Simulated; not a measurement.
Start from `[SiH3]C1=C[Se][SiH2]1` and change one element to get `[SiH3]C1=CO[SiH2]1`.

PBE0-D4/def2-TZVP geometries, multiplicity 1.

Scalar relativity is left out up to krypton.

| property | `[SiH3]C1=C[Se][SiH2]1` |
| --- | --- |
| HOMO–LUMO gap (B3LYP/def2-TZVPP) / eV | 5.11 |
| HOMO energy (B3LYP/def2-TZVPP) / eV | -6.30 |
| HOMO–LUMO gap (ωB97M-V/def2-TZVPP) / eV | 9.60 |
| HOMO–LUMO gap (PBE/def2-TZVPP) / eV | 3.58 |
| HOMO–LUMO gap (PBE0/def2-TZVPP) / eV | 5.51 |
| size of the dipole moment (PBE/def2-TZVPP) / D | 0.38 |

(1) What does the change do to each property? (An estimate is asked.)

Results:

(1) The calculation gave: 
```csv
property,`[SiH3]C1=CO[SiH2]1`,shift
HOMO–LUMO gap (B3LYP/def2-TZVPP) / eV,6.26,1.15
HOMO energy (B3LYP/def2-TZVPP) / eV,-6.98,-0.68
HOMO–LUMO gap (ωB97M-V/def2-TZVPP) / eV,10.62,1.02
HOMO–LUMO gap (PBE/def2-TZVPP) / eV,4.55,0.97
HOMO–LUMO gap (PBE0/def2-TZVPP) / eV,6.71,1.20
size of the dipole moment (PBE/def2-TZVPP) / D,0.47,0.09
```

With PBE0 the HOMO falls by 0.68 eV and the LUMO rises by 0.52 eV, so the gap widens by about 1.20 eV. PBE moves the HOMO by -0.52 eV and ωB97M-V by -0.83 eV. Dipoles are sizes alone; their direction can turn.

B3LYP here is the variant with VWN-RPA as its local correlation; programs differ in this.

Spin–orbit coupling is left out; it splits and shifts lone-pair levels of the heavy atoms by tenths of an eV.

Positive LUMOs are unbound, so they and the gaps depend on the basis.

Wall times of runs on species here (11 atoms): PBE0-D4/def2-TZVPP single point (2 runs), 3.2 to 8.5 s each; wB97M-V/def2-TZVPP single point (2 runs), 13 to 31 s each; PBE0-D4/def2-TZVP relaxation (2 runs), 31 s to 3.5 min each. They ran on 4 threads of Arm Neoverse N1 or Arm Neoverse V1. The hosts were shared with other jobs. The program was a development build.
